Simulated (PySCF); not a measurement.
**C₆ coefficients of unlike pairs at PBE**

Calculated with PySCF 2.14 from the dipole response of each species, C₆(A,B) = (3/π) ∫ α_A(iu) α_B(iu) du, in atomic units, from isotropic polarisabilities. For ions this is the dispersion term alone; charge-induced terms of lower order in 1/R come first.

```csv
species,configuration,basis,relativity,α (bohr³),C₆ (like pair)
C²⁺,[He] 2s2 (1S),aug-cc-pCVTZ-DK (7s6p4d2f),spin-free X2C,4.207,6.471
At⁻,[Rn] (1S),"aug-cc-pVTZ-PP with one added diffuse shell each of d, f type with ECP60MDF (6s5p5d3f)",core potential,90.33,1452
Kr⁺,[Ar] 3d10 4s2 4p5 (2P),aug-cc-pV5Z-PP with ECP10MDF (8s7p6d4f3g2h),core potential,11.11,68.60
Zn³⁺,[Ar] 3d9 (2D),"aug-cc-pVTZ-PP with one added diffuse shell each of s, p, d, f, g type with ECP10MDF (7s7p6d4f3g)",core potential,1.523,3.385
```

Problem. Estimate C₆ for Zn³⁺ with At⁻.

Solution. The integral gives 48.06. The combination rule 2 C_A C_B / (C_A α_B/α_A + C_B α_A/α_B) gives 43.62 and the geometric mean 70.09.

No spin-orbit coupling is included.

The other pairs:

| pair | C₆ |
| --- | --- |
| Zn³⁺, C²⁺ | 3.790 |
| Kr⁺, At⁻ | 283.6 |
| Kr⁺, C²⁺ | 20.68 |
| At⁻, C²⁺ | 93.09 |
| Zn³⁺, Kr⁺ | 13.52 |
